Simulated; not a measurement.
`B[SiH2]N[SiH2]F` + `CO[SiH2]S[SiH3]` → `CO[SiH2]S[SiH2]F` + `B[SiH2]N[SiH3]`  (redistribution)

Program: an electronic-structure code. Geometries: PBE0-D4/def2-TZVP. ΔE: electronic, gas phase. CBS: MP2 limit from def2 TZ/QZ plus the TZ coupled-cluster correction, frozen cores. DFT in def2-TZVPP. Each species was taken in one conformer, which may not be the lowest.

| level | ΔE (kJ/mol) |
| --- | --- |
| ωB97M-V | 22.0 |
| HF/def2-QZVPP | -2.4 |

Problem. What does CCSD(T)/CBS give? (An estimate is asked.)

Solution. The calculation gave: +18.7 kJ/mol. The listed levels differ from it by 3.3, -21.1 kJ/mol.

Largest T1 diagnostic among the species: 0.012.

In def2-TZVPP, CCSD(T) changes the Hartree–Fock value by +20.9 kJ/mol (the triples alone add +3.5 kJ/mol) and MP2 changes it by +22.4 kJ/mol. The D4 term adds +3.6 kJ/mol with B3LYP and +1.7 kJ/mol with PBE0; it sums over pairs of atoms, weighted by their polarisabilities, and B3LYP, whose exchange is more repulsive, gets the larger term.

B3LYP here is the variant with VWN-RPA as its local correlation; programs differ in this.

CCSD(T)/CBS has its own doubt, a few kJ/mol and more with outer-core shells, so smaller differences from it don't rank the levels.

Wall times of runs on species here: PBE0-D4/def2-TZVP vibrational analysis (3 runs), 2.2 to 3.7 min each. They ran on 4 threads (processor not recorded). Development build of the program.
